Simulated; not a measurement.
Values are calculated unless marked as measured or tabulated.
Ac L, configuration [Kr] 4d4.

Code: a radial shooting solver on a logarithmic mesh with Libxc functionals. Model: scalar-relativistic Kohn-Sham, exchange-only LDA, spin-polarised, spherical densities, point nucleus; open shells are filled with parallel spins first (spin-orbit coupling, left out, can overturn this in heavy ions).

Energy parts (Ry):
| part | energy |
|---|---|
| total | -47969.3233 |
| kinetic | 56267.7182 |
| electron-nucleus | -113340.9075 |
| Hartree | 9755.4579 |
| exchange | -651.5920 |

Orbitals (lengths in bohr, moments of r in powers of bohr; <r^-3> diverges for s and p1/2):
| orbital | occ. | eigenvalue (Ry) | <r^4> | <r^-3> |
|---|---|---|---|---|
| 1s up | 1 | -8048.657 | 2.330e-07 | - |
| 1s down | 1 | -8048.638 | 2.330e-07 | - |
| 2s up | 1 | -1633.624 | 0.00003235 | - |
| 2s down | 1 | -1633.199 | 0.00003234 | - |
| 2p up | 3 | -1400.802 | 0.00002855 | 41330 |
| 2p down | 3 | -1400.430 | 0.00002855 | 41350 |
| 3s up | 1 | -537.8455 | 0.001095 | - |
| 3s down | 1 | -537.5458 | 0.001093 | - |
| 3p up | 3 | -472.2952 | 0.001254 | 10170 |
| 3p down | 3 | -471.9726 | 0.001250 | 10180 |
| 3d up | 5 | -414.1971 | 0.0009394 | 1166 |
| 3d down | 5 | -413.7955 | 0.0009368 | 1166 |
| 4s up | 1 | -245.8858 | 0.01643 | - |
| 4s down | 1 | -244.8402 | 0.01645 | - |
| 4p up | 3 | -221.9358 | 0.02005 | 3353 |
| 4p down | 3 | -220.9061 | 0.02011 | 3347 |
| 4d up | 4 | -198.9600 | 0.02065 | 377.0 |
| 4d down | 0 | -197.9260 | 0.02073 | 376.7 |
| 5s up | 0 | -139.7265 | 0.1354 | - |
| 5s down | 0 | -139.1755 | 0.1367 | - |
| 5p up | 0 | -128.8706 | 0.1652 | 1468 |
| 5p down | 0 | -128.3651 | 0.1669 | 1459 |

The highest occupied level is 4d up at -2707.0 eV. Spin moment in Bohr magnetons: 4. For comparison, the ionisation energy in NIST's Atomic Spectra Database is 2762 eV (theoretical). In exact Kohn-Sham theory the highest level is minus the ionisation energy, but local and semilocal functionals leave it too shallow, through self-interaction and a potential that decays too fast; potentials with the right tail come closer.

The calculation behind this took 0.21 s on one thread (processor not recorded).
